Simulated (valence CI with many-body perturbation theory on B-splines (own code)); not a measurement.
Values are calculated unless marked as measured or tabulated.
# Ladder of approximations for Cm XXVI

Level of theory: configuration interaction combined with many-body perturbation theory (CI+MBPT): three valence electrons over a frozen Dirac-Fock core [Xe] 4f14, a basis of 9 s, 9 p, 10 d, 8 f, 5 g, 3 h, 1 i functions for each j, with the one-electron correlation potential Σ1, the two-electron term Σ2, the three-electron term Σ3, Breit, model QED; selected CI, second order for the rest (own B-spline code, finite nucleus).

No measured levels were compared; by estimate terms of the open shell hold to 2 to 4 % of their energy, and close levels can change places. Only levels of the ground parity were solved; by the run's estimate the other parity begins above the list, which can be wrong where configurations are misplaced.

Each rung adds one term. CI alone is the Dirac-Coulomb CI over the frozen core; QED comes last and gives the full result, which names the levels. Energies are above (5d3/2^3) J=3/2 on the same rung, in eV.

Levels are named by their leading jj configuration (3d3/2^4 stands for four electrons in 3d with j = 3/2), which in mixed levels can hold well under half, so a name can repeat and another be missing. Letters in brackets count levels of one name in rising energy.

```
                    Level  CI alone       Σ1       Σ2       Σ3    Breit      QED    Full
(5d3/2^2 5d5/2) J=5/2 [a]    12.307  +0.1665  +0.0450  +0.0110  -0.2205  +0.0351  12.344
    (5d3/2^2 5d5/2) J=3/2    13.712  +0.1635  -0.0050  +0.0277  -0.2109  +0.0343  13.721
    (5d3/2^2 5d5/2) J=7/2    14.942  +0.1727  -0.0971  -0.0088  -0.2399  +0.0358  14.804
    (5d3/2^2 5d5/2) J=9/2    15.161  +0.1704  -0.1862  +0.0028  -0.2428  +0.0349  14.940
    (5d3/2^2 5d5/2) J=1/2    15.003  +0.1652  -0.0303  +0.0244  -0.2166  +0.0348  14.980
(5d3/2^2 5d5/2) J=5/2 [b]    20.345  +0.1794  -0.1309  -0.0316  -0.2295  +0.0371  20.170
(5d3/2 5d5/2^2) J=7/2 [a]    26.866  +0.3309  +0.0784  +0.0040  -0.4398  +0.0697  26.909
    (5d3/2 5d5/2^2) J=9/2    28.117  +0.3371  -0.0233  +0.0125  -0.4591  +0.0706  28.055
(5d3/2 5d5/2^2) J=3/2 [a]    28.930  +0.3325  +0.1448  -0.0119  -0.4297  +0.0701  29.036
    (5d3/2 5d5/2^2) J=1/2    29.603  +0.3345  +0.1124  +0.0207  -0.4346  +0.0704  29.706
(5d3/2 5d5/2^2) J=5/2 [a]    30.191  +0.3266  -0.0731  -0.0372  -0.4255  +0.0687  30.050
   (5d3/2 5d5/2^2) J=11/2    30.636  +0.3396  -0.2242  +0.0001  -0.4702  +0.0704  30.351
(5d3/2 5d5/2^2) J=5/2 [b]    32.167  +0.3410  -0.0526  -0.0413  -0.4461  +0.0711  32.039
(5d3/2 5d5/2^2) J=7/2 [b]    32.536  +0.3360  -0.1790  -0.0311  -0.4474  +0.0699  32.284
(5d3/2 5d5/2^2) J=3/2 [b]    36.668  +0.3459  +0.1409  -0.0544  -0.4374  +0.0720  36.735
          (5d5/2^3) J=9/2    42.483  +0.5016  +0.1192  -0.0076  -0.6688  +0.1056  42.533
          (5d5/2^3) J=3/2    45.531  +0.4952  +0.1210  -0.0357  -0.6435  +0.1045  45.573
          (5d5/2^3) J=5/2    47.890  +0.4963  +0.2767  -0.0658  -0.6417  +0.1046  48.060
```

The middle columns are the shifts that each term adds.

How does the ionisation energy move along the ladder, and which term matters most?

CI alone 687.45, + Σ1 689.81, + Σ2 690.96, + Σ3 690.97, + Breit 690.49, + QED 690.56 eV. The largest step is Σ1, 2.35 eV. NIST lists 689 ± 4 eV (theoretical).

The calculation behind this took 70 s (wall time) on one thread of Arm Neoverse V2. The host was shared, so the time is rough.
